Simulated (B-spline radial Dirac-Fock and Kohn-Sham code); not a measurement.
# X-ray scattering factor of Eu

System: the free europium atom in the configuration [Xe] 4f6 6s2 6p1 (not the ground configuration).

Calculated with a B-spline atomic structure program, using configuration-average Dirac-Fock orbitals. f₀ is the Fourier transform of the spherical electron density, S the Waller-Hartree incoherent function, and s = sin θ/λ. The electron scattering factor follows from the Mott-Bethe formula f_e = 0.023934 Å⁻¹·(Z − f₀)/s².

| s (Å⁻¹) | f₀ | S | f_e (Å) |
| --- | --- | --- | --- |
| 0 | 63.000 | 0.000 | – |
| 0.05 | 61.328 | 2.100 | 16.007 |
| 0.1 | 58.014 | 5.182 | 11.934 |
| 0.15 | 54.693 | 7.805 | 8.837 |
| 0.2 | 51.453 | 10.301 | 6.909 |
| 0.25 | 48.204 | 12.666 | 5.666 |
| 0.3 | 45.031 | 14.898 | 4.779 |
| 0.35 | 42.054 | 17.010 | 4.092 |
| 0.4 | 39.339 | 18.970 | 3.539 |
| 0.45 | 36.891 | 20.748 | 3.086 |
| 0.5 | 34.682 | 22.352 | 2.711 |
| 0.6 | 30.839 | 25.177 | 2.138 |
| 0.7 | 27.582 | 27.700 | 1.730 |
| 0.8 | 24.814 | 30.033 | 1.428 |
| 0.9 | 22.499 | 32.210 | 1.197 |
| 1 | 20.599 | 34.247 | 1.015 |
| 1.1 | 19.058 | 36.146 | 0.869 |
| 1.2 | 17.802 | 37.900 | 0.751 |
| 1.4 | 15.845 | 40.938 | 0.576 |
| 1.6 | 14.247 | 43.373 | 0.456 |
| 1.8 | 12.769 | 45.333 | 0.371 |
| 2 | 11.356 | 46.960 | 0.309 |
| 2.5 | 8.356 | 50.146 | 0.209 |
| 3 | 6.435 | 52.540 | 0.150 |
| 3.5 | 5.378 | 54.399 | 0.113 |
| 4 | 4.750 | 55.870 | 0.087 |
| 5 | 3.813 | 58.006 | 0.057 |
| 6 | 2.966 | 59.399 | 0.040 |

f₀ starts at the number of electrons, 63, and has fallen to half at s ≈ 0.58 Å⁻¹. The sum of ⟨r²⟩ over the electrons is 103.5 bohr². It fixes the forward electron scattering factor, f_e(0) = (a₀/3)Σ⟨r²⟩ = 18.256 Å.
